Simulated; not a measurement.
Two structures of CH$_{10}$OSi$_{2}$, singlet, reached by relaxing down either side of one saddle point (PBE0-D4/def2-TZVP). Energies are electronic, without zero-point energy. Computed with an electronic-structure code (basis: def2-TZVPP and def2-QZVPP); correlated methods freeze the cores. Extrapolation: Hartree–Fock as exp(−7.88 √X), correlation as X^−2.97. First:

| atom | x (Å) | y (Å) | z (Å) |
| --- | --- | --- | --- |
| Si1 | -0.3626 | -0.7324 | -0.8491 |
| C2 | 0.8414 | -1.6407 | 0.2575 |
| H3 | -0.4103 | -1.3560 | -2.2038 |
| H4 | -1.7484 | -0.7886 | -0.2998 |
| Si5 | 0.2130 | 1.5164 | -1.1695 |
| H6 | -0.5254 | 1.3920 | 1.8926 |
| O7 | -0.6830 | 0.5885 | 2.3961 |
| H8 | 0.8287 | -1.1965 | 1.2545 |
| H9 | 1.8555 | -1.5862 | -0.1443 |
| H10 | 0.5641 | -2.6941 | 0.3403 |
| H11 | 0.1138 | 2.3084 | 0.0932 |
| H12 | 1.6136 | 1.6465 | -1.6570 |
| H13 | -0.6914 | 2.1616 | -2.1604 |
| H14 | -1.6091 | 0.3811 | 2.2497 |

Second:

Si1  (-1.644, 0.135, -0.434)
C2  (1.697, -1.570, 0.983)
H3  (-1.392, -1.240, -0.930)
H4  (-2.983, 0.578, -0.924)
Si5  (-0.028, 1.629, -1.251)
H6  (0.758, -1.235, 1.424)
O7  (-1.625, 0.020, 1.217)
H8  (2.433, -0.768, 1.035)
H9  (1.533, -1.843, -0.059)
H10  (2.067, -2.438, 1.529)
H11  (-0.244, 2.981, -0.662)
H12  (1.351, 1.187, -0.914)
H13  (-0.149, 1.742, -2.731)
H14  (-1.776, 0.823, 1.717)
(Å)

Task: Which bonds change from the first to the second?

Result: CH₈Si₂ ([CH3][SiH2][SiH3]) + H₂O → Si₂H₆O ([OH][SiH2][SiH3]) + CH₄; bonds formed: Si1–O7, C2–H6; bonds broken: Si1–C2, H6–O7.

Task: Give the saddle point's structure and its height above each. (An estimate is asked for; the value comes from the calculation.)

Result: By the calculation: 2.212 eV above the first and 3.018 eV above the second (CCSD(T) at an estimated basis limit (MP2 extrapolated from triple and quadruple zeta, plus CCSD(T) − MP2 in triple zeta)).
Si1  (-0.855, -0.345, -0.265)
C2  (1.009, -1.147, 0.651)
H3  (-0.923, -1.626, -1.019)
H4  (-2.282, 0.142, -0.447)
Si5  (0.232, 1.442, -1.312)
H6  (-0.065, -0.480, 1.502)
O7  (-1.139, -0.234, 1.574)
H8  (1.720, -0.658, 1.336)
H9  (1.506, -1.143, -0.319)
H10  (0.901, -2.189, 0.964)
H11  (0.001, 2.668, -0.488)
H12  (1.704, 1.272, -1.461)
H13  (-0.361, 1.693, -2.655)
H14  (-1.448, 0.606, 1.939)
(Å)

No T1 diagnostic of these runs exceeds 0.013.

Labels in which every atom is bracketed show which atoms are joined, not bond orders.

For scale, one of the runs: CCSD(T)/def2-TZVPP, 286 basis functions, launched by `dft run in.yaml --threads 8 --pin off --events-out ev --progress --plain --max-ram 19148MiB`. Hardware: 8 CPU threads of an Arm Neoverse V1, shared host. Wall time 99 s; peak host memory 8.3 GiB.
